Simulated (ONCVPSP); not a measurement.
**Cf (Z = 98): excitation energies, all-electron against ONCV**

- Element: californium
- Generator: ONCVPSP 4.0.1
- Type: optimised norm-conserving Vanderbilt (ONCV)
- Functional: PBEsol
- Relativity: non-relativistic
- Frozen core: [Xe] 4f14 5d10 6s2
- Valence charge: 18
- Reference configuration: 5f9 6p6 6d1 7s2
- Partial waves: 7s: rc 4.00 bohr, ncon 3, nbas 6, qcut 1.3 1/bohr, 3 projectors, debl 4 Ha; 6p: rc 2.35 bohr, ncon 4, nbas 7, qcut 6.2 1/bohr, 2 projectors, debl 0.6 Ha; 6d: rc 3.35 bohr, ncon 4, nbas 8, qcut 4.5 1/bohr, 1 projector; 5f: rc 0.95 bohr, ncon 4, nbas 8, qcut 12.3 1/bohr, local
- Local potential: the f channel
- Core correction: polynomial model core, fcfact 0.35

In the p channel the program set the typed energies aside and used -0.924, 0.250 Ha.

Energies are relative to the spin-unpolarised reference configuration 5f9 6p6 6d1 7s2; without spin polarisation the order of configurations can differ from experiment. Not all tests gave a result: 1 of 4 tests not solved or not reliable.

```
valence configuration  charge  ΔE all-electron (eV)  error AE − PS (meV)
     5f10 6p6 6d0 7s2       0               -11.679                 -188
     5f10 6p6 6d0 7s1      +1                -6.180                 -222
     5f10 6p6 6d0 7s0      +2                 3.935                 -327
```

Levels in the configuration 5f10 6p6 6d0 7s1:

| level | all-electron (eV) | pseudo (eV) |
| --- | --- | --- |
| 5f | -18.034 | -17.683 |
| 6p | -28.284 | -28.188 |
| 7s | -7.755 | -7.821 |

Note: ghosts flagged at negative energy: s at -339.6 eV, p at -176.3 eV, d at -76.7 eV, s at -0.43 eV; GHOST(+) flagged for s at 111.0 eV, s at 228.3 eV. A true bound ghost makes a file unfit for plane-wave use.

Cost: the ONCVPSP run behind this took 7 s of wall time on one thread (processor not recorded).
